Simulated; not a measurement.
Born–Oppenheimer molecular dynamics of CH9FO2Si (14 atoms, charge 0, multiplicity 1). It starts at the highest image of a converged band. Of that band: Neighbouring images differ by up to 1.7 eV, so the band resolves the path poorly. A vibrational analysis at the climbing image gives one clearly imaginary mode, 796i cm⁻¹: a first-order saddle point.

Method: RKS PBE0-D4/6-31G*.

```yaml
ensemble: NVE (velocity Verlet)
time_step: 0.5 fs
steps_asked: 200
starting_velocities_drawn_for: 300 K
seed: 2850
```

First frame:

```xyz
14
Properties=species:S:1:pos:R:3
Si -0.695 0.579 0.550
H 0.161 -0.699 -0.088
O -1.113 0.881 -1.070
C -0.084 1.095 -1.990
H 0.234 1.718 0.800
H -2.105 0.524 1.004
H 0.646 -1.257 2.029
F -0.225 -0.181 2.123
H 0.706 -1.383 0.494
O 1.161 -1.939 1.421
H 0.592 1.907 -1.677
H -0.518 1.364 -2.959
H 0.529 0.188 -2.133
H 0.711 -2.797 1.495
```

(1) How far do the bonds stretch over the last three quarters of this one trajectory? (Pairs bonded in most of those frames.)

## Answers

(1) 
| bond | mean (Å) | spread (Å) | shortest | longest |
| --- | --- | --- | --- | --- |
| Si1–O3 | 1.652 | 0.032 | 1.61 | 1.71 |
| Si1–H5 | 1.489 | 0.014 | 1.47 | 1.51 |
| Si1–H6 | 1.485 | 0.044 | 1.42 | 1.55 |
| Si1–F8 | 1.635 | 0.046 | 1.55 | 1.71 |
| H2–H9 | 0.749 | 0.010 | 0.73 | 0.78 |
| O3–C4 | 1.405 | 0.027 | 1.34 | 1.44 |
| C4–H11 | 1.099 | 0.010 | 1.08 | 1.12 |
| C4–H12 | 1.098 | 0.011 | 1.08 | 1.12 |
| C4–H13 | 1.099 | 0.009 | 1.08 | 1.11 |
| H7–O10 | 0.972 | 0.032 | 0.91 | 1.03 |
| O10–H14 | 0.969 | 0.035 | 0.91 | 1.03 |

Mean temperature of the second half: 998 K. The conserved energy stayed within 0.34 meV per atom of its start (net change 0.3 meV per atom), so the integration is sound. The kinetic energy rose, since the run started high on the potential surface and went downhill. It ends in pieces (CH5FOSi + H2 + H2O), so much of that is their flight and rotation, not heat. A run of 0.1 ps of so small a system gives no equilibrium averages. The orbitals stay closed-shell, which can raise the energy where a bond breaks towards radicals; this wasn't checked here.

Run time: 8.6 min on 2 threads of Arm Neoverse V2, on a shared host, peak memory 0.2 GiB.
